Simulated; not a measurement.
Results of a calculation; reference values are marked as such.
Species: Sr+. Configuration: [Kr] 5s1.

Code: a radial shooting solver on a logarithmic mesh with Libxc functionals. Model: scalar-relativistic Kohn-Sham, PBEsol, spin-unpolarised, spherical densities, finite nucleus; Fermi nuclear charge, rms radius 4.224 fm.

Energy parts (Ry):
| part | energy |
|---|---|
| total | -6354.65331 |
| kinetic | 6515.93048 |
| electron-nucleus | -15291.02746 |
| Hartree | 2626.09965 |
| exchange-correlation | -205.65599 |

Orbitals (lengths in bohr, moments of r in powers of bohr):
| orbital | occ. | eigenvalue (Ry) | <r^4> | <r^2> |
|---|---|---|---|---|
| 1s | 2 | -1171.011 | 0.00001105 | 0.002069 |
| 2s | 2 | -158.9800 | 0.002126 | 0.03511 |
| 2p | 6 | -141.3506 | 0.001530 | 0.02768 |
| 3s | 2 | -24.96811 | 0.1217 | 0.2784 |
| 3p | 6 | -19.28021 | 0.1404 | 0.2905 |
| 3d | 10 | -9.88097 | 0.1875 | 0.3029 |
| 4s | 2 | -3.47091 | 6.739 | 2.088 |
| 4p | 6 | -2.13996 | 12.89 | 2.805 |
| 5s | 1 | -0.61308 | 437.6 | 17.05 |

The highest occupied level is 5s at -8.341 eV. The electron density at the nucleus is 6.187e+04 e/bohr^3 (large components only). Summed over all electrons, <r^2> = 43.63 bohr^2, which gives a Langevin (diamagnetic) susceptibility term of -34.6 x 10^-6 cm^3/mol. For comparison, the ionisation energy in NIST's Atomic Spectra Database is 11.030 eV (measured). In exact Kohn-Sham theory the highest level is minus the ionisation energy, but local and semilocal functionals leave it too shallow, through self-interaction and a potential that decays too fast; potentials with the right tail come closer. The density falls to 0.001 e/bohr^3 at r = 4.47 bohr.

Beside tabulated values, note that spin-unpolarised runs miss the spin-polarisation part of the exchange energy of open shells.

The calculation behind this took 0.12 s of wall time on one thread (processor not recorded).
